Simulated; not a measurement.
Values are calculated unless marked as measured or tabulated.
The polonium ion Po24+, 60 electrons, occupied as [Kr] 4d10 4f14.

Code: a radial shooting solver on a logarithmic mesh with Libxc functionals. Model: Dirac Kohn-Sham, BLYP, spin-unpolarised, spherical densities, finite nucleus; Fermi nuclear charge, rms radius 5.5628 fm.

Energy parts (eV):
part                       energy
total                  -598723.40
kinetic                 703192.14
electron-nucleus      -1481900.45
Hartree                 190469.04
exchange-correlation    -10484.14

Orbitals (lengths in bohr, moments of r in powers of bohr; <r^-3> diverges for s and p1/2):
| orbital | occ. | eigenvalue (eV) | <r^-3> |
|---|---|---|---|
| 1s1/2 | 2 | -93684.49 | - |
| 2s1/2 | 2 | -17406.72 | - |
| 2p1/2 | 2 | -16768.22 | - |
| 2p3/2 | 4 | -14309.23 | 25500 |
| 3s1/2 | 2 | -4682.211 | - |
| 3p1/2 | 2 | -4391.267 | - |
| 3p3/2 | 4 | -3837.435 | 6099 |
| 3d3/2 | 4 | -3359.385 | 1076 |
| 3d5/2 | 6 | -3242.136 | 868.1 |
| 4s1/2 | 2 | -1540.711 | - |
| 4p1/2 | 2 | -1412.686 | - |
| 4p3/2 | 4 | -1272.747 | 1555 |
| 4d3/2 | 4 | -1063.577 | 253.3 |
| 4d5/2 | 6 | -1036.977 | 200.2 |
| 4f5/2 | 6 | -763.8544 | 47.11 |
| 4f7/2 | 8 | -757.3135 | 44.67 |

The highest occupied level is 4f7/2 at -757.31 eV. For comparison, the ionisation energy in NIST's Atomic Spectra Database is 740 eV (theoretical). In exact Kohn-Sham theory the highest level is minus the ionisation energy; the functional's error, spin-orbit coupling or QED terms that a run lacks, the filling of open shells and the uncertainty of a tabulated value can all part the two. Summed over all electrons, <r^2> = 6.530 bohr^2, which gives a Langevin (diamagnetic) susceptibility term of -5.17 x 10^-6 cm^3/mol. The electron density at the nucleus is 3.212e+06 e/bohr^3.

The run behind this took 0.1 s (wall time) on one thread (processor not recorded).
